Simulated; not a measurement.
Coupled-cluster diagnostics for `CCCCCCCCCCCCCC`.

Geometry of the singlet (PBE-D4/def2-SVP):

```
atom   x (Å)   y (Å)   z (Å)
  C1  -3.268   3.420  -5.262
  C2  -3.433   2.071  -4.563
  C3  -2.387   1.813  -3.475
  C4  -2.544   0.456  -2.780
  C5  -1.560   0.200  -1.631
  C6  -0.088   0.127  -2.057
  C7   0.879  -0.293  -0.942
  C8   0.971   0.696   0.228
  C9   2.055   0.361   1.261
 C10   1.839  -0.955   2.017
 C11   2.892  -1.209   3.101
 C12   2.773  -2.567   3.808
 C13   1.444  -2.826   4.536
 C14   1.116  -1.813   5.634
 H15  -2.276   3.502  -5.753
 H16  -4.040   3.578  -6.043
 H17  -3.346   4.261  -4.541
 H18  -4.450   2.002  -4.115
 H19  -3.385   1.251  -5.315
 H20  -1.372   1.894  -3.924
 H21  -2.441   2.624  -2.712
 H22  -2.444  -0.355  -3.537
 H23  -3.583   0.374  -2.390
 H24  -1.832  -0.754  -1.128
 H25  -1.691   0.993  -0.861
 H26   0.237   1.110  -2.464
 H27   0.001  -0.593  -2.902
 H28   1.895  -0.425  -1.375
 H29   0.580  -1.296  -0.564
 H30   1.165   1.713  -0.182
 H31  -0.012   0.763   0.745
 H32   2.118   1.190   2.000
 H33   3.048   0.334   0.757
 H34   1.842  -1.809   1.304
 H35   0.822  -0.946   2.469
 H36   2.851  -0.386   3.850
 H37   3.903  -1.136   2.643
 H38   3.606  -2.663   4.539
 H39   2.933  -3.376   3.060
 H40   0.612  -2.855   3.798
 H41   1.479  -3.846   4.976
 H42   1.933  -1.753   6.385
 H43   0.187  -2.087   6.175
 H44   0.969  -0.791   5.227
```

Correlated methods freeze 14 core orbitals.

Task: Estimate the CCSD(T) correlation energy, the shares of MP2 and (T), T1 and the reference's ⟨S²⟩ for: charge 0, singlet, own geometry in def2-SVP; and the rough time on 2 threads of AMD EPYC 7R13 on a shared host and a share (18 GiB) of an NVIDIA H100 80GB HBM3.

Result: 
```tsv
state	basis	correlation (eV)	MP2 share (%)	(T) share (%)	T1	⟨S²⟩ (pure)	wall time
charge 0, singlet, own geometry	def2-SVP	-62.210	88.8	3.0	0.007	0.00 (0.00)	70 s
```
Customary marks for T1 are 0.02 (closed shells), 0.045 (open shells) and about 0.05 (3d metals). T1 stays under 0.02 throughout.
